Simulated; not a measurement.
Molecule: sum formula WO$_{2}$H$_{2}$ (charge 0, triplet). The spin state was set by rule; other spins were not relaxed. SMILES: [OH][W][OH]

Atoms: W1, O2, H3, O4, H5. Bonds: W1-O2, W1-O4, O2-H3, O4-H5.

Optimised bond lengths (Å) and angles (degrees) at several levels: HF/def2-TZVP with the program; SVWN5/def2-TZVP with the program; PBE/def2-TZVP with the program; r2SCAN/def2-TZVP with the program; B3LYP-D3(BJ)/def2-TZVP with the program; PBE0/def2-TZVP with the program; MP2/def2-TZVP with the program.

| coordinate | HF/def2-TZVP | SVWN5/def2-TZVP | PBE/def2-TZVP | r2SCAN/def2-TZVP | B3LYP-D3(BJ)/def2-TZVP | PBE0/def2-TZVP | MP2/def2-TZVP |
|---|---|---|---|---|---|---|---|
| W1-O2 | 1.835 | 1.813 | 1.832 | 1.827 | 1.834 | 1.822 | 1.830 |
| O2-H3 | 0.934 | 0.966 | 0.964 | 0.956 | 0.955 | 0.953 | 0.958 |
| O2-W1-O4 | 180.0 | 179.9 | 179.9 | 179.9 | 179.9 | 179.9 | 179.9 |
| W1-O2-H3 | 180.0 | 179.8 | 179.8 | 179.8 | 179.8 | 179.8 | 179.8 |
